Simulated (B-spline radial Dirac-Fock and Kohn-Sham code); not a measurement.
# How core holes in Md²⁺ decay

System: the Md²⁺ ion in the configuration [Rn] 5f13.

These are calculated numbers from a B-spline atomic structure program; the model is independent-particle radiative and Coulomb Auger rates from relativistic LDA hole-state orbitals, with Dirac-Fock energies.

Partial widths are in eV. Coster-Kronig decay leaves a hole in the same principal shell; its rates are the weakest part of the model, often 1.5 to 2.5 times too large and more for N holes. Holes without an open Auger channel, or with an unreliable SCF state, are not listed.

```csv
hole,radiative,Auger,Coster-Kronig,total,fluorescence yield,lifetime (fs)
1s,132,2.47,0,134,0.982,0.00491
2s,4.00,2.38,11.3,17.7,0.226,0.0373
2p1/2,6.75,3.16,2.64,12.6,0.538,0.0524
2p3/2,5.53,5.10,0,10.6,0.520,0.0619
3s,0.209,1.88,18.5,20.6,0.0102,0.0319
3p1/2,0.217,1.97,14.7,16.9,0.0129,0.0390
3p3/2,0.245,2.99,9.12,12.4,0.0198,0.0533
3d3/2,0.342,4.16,0.490,4.99,0.0686,0.132
3d5/2,0.312,4.50,0,4.81,0.0649,0.137
4s,0.0147,0.628,15.4,16.0,0.000916,0.0411
4p1/2,0.0173,0.672,11.8,12.5,0.00139,0.0527
4p3/2,0.0115,0.782,8.72,9.51,0.00121,0.0692
4d3/2,0.00825,0.932,5.35,6.29,0.00131,0.105
4d5/2,0.00641,1.07,5.90,6.97,0.000920,0.0944
```
